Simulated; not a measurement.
The gradient vanishes at this geometry of Si2H2 (point group D2h).

```xyz
4

Si     0.0000     0.0000    -1.1961
Si     0.0000     0.0000     1.1961
H      1.0802     0.0000     0.0000
H     -1.0802     0.0000     0.0000
```
Charge 0, spin multiplicity 1.

Minimum or saddle, according to PBE-D3(BJ)/def2-TZVP, restricted as run?

First-order saddle, 701i cm⁻¹. Harmonic wavenumbers (cm⁻¹): 701i, 449, 1508, 1605, 1725, 1763. The lowest imaginary mode moves mainly H4, H3. Stepping along it and relaxing lowers the energy by 50.5 kJ/mol: the network is kept, and the end is three-dimensional, 5 bonds (2 H with 2 neighbours, 2 Si with 3 neighbours) (that point against this one: Si–Si 2.23 against 2.39 Å; H–Si 1.69 against 1.61 Å; sorted bond angles differing by up to 13°; H–Si–Si–H torsions 103° against 180°), and the point group is then C2v (minimum). The finite-difference Hessian keeps the D3 coordination weights fixed.
